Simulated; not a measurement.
One composition, many first guesses: C2H10OSi2, drawn as OC[SiH2]C[SiH3]. Multiplicity 1 throughout.

Atoms are numbered as in this geometry, which each start damages in one way:

```xyz
15

O     -2.9398    -0.3306     0.0682
C     -1.6933     0.1880    -0.3022
Si    -0.3980    -0.2824     0.9667
C      1.2511     0.4804     0.5276
Si     1.9156    -0.2787    -1.0449
H     -3.2858     0.2545     0.7919
H     -1.4034    -0.2396    -1.2835
H     -1.7394     1.2955    -0.3994
H     -0.8178     0.2198     2.2831
H     -0.2702    -1.7461     1.0266
H      1.1283     1.5741     0.3888
H      1.9691     0.2931     1.3521
H      2.0320    -1.7351    -0.8778
H      1.0100     0.0200    -2.1638
H      3.2415     0.2871    -1.3335
```
Charge 0, spin multiplicity 1.

Calculation: PBE0/def2-TZVP, restricted as run.

```tsv
	start	first stationary point	final structure	point group	ΔE (kcal/mol)
A	positions of O1 and C2 exchanged	minimum	lost O–H, C–H, C–H; formed O–H, O–H, C–H (bonds: 3 C–H, 1 C–O, 3 C–Si, 2 H–O, 5 H–Si)	C1	77.8
B	bond Si5-H15 stretched by 1.4 A	minimum	same bonds	C1	0.0
C	every atom displaced at random, sigma 0.10 A	minimum	same bonds	C1	0.0
D	all coordinates scaled by 0.85	minimum	same bonds	C1	0.0
E	all coordinates scaled by 1.20	minimum	same bonds	C1	0.0
F	positions of O1 and C4 exchanged	minimum of the loosely bound pieces	complex of C2H8Si2 + H2O (closest contact C···H 2.6 Å), C=C[SiH2][SiH3].O	C1	17.5
G	every atom displaced at random, sigma 0.30 A	minimum	same bonds	C1	0.0
```

ΔE is the electronic energy of the final structure above the lowest one found. Bonds are judged by distance (1.2 times the sum of covalent radii, 1.32 for bridging hydrogen, 1.5 where pieces are held stiffly; atoms across a flat four-ring of two O, N, S or halogen bridges, and doubly bridged s-block atoms, are not joined). These are local relaxations, not a global search.
F: Distances between the pieces and their soft modes are only loosely converged.
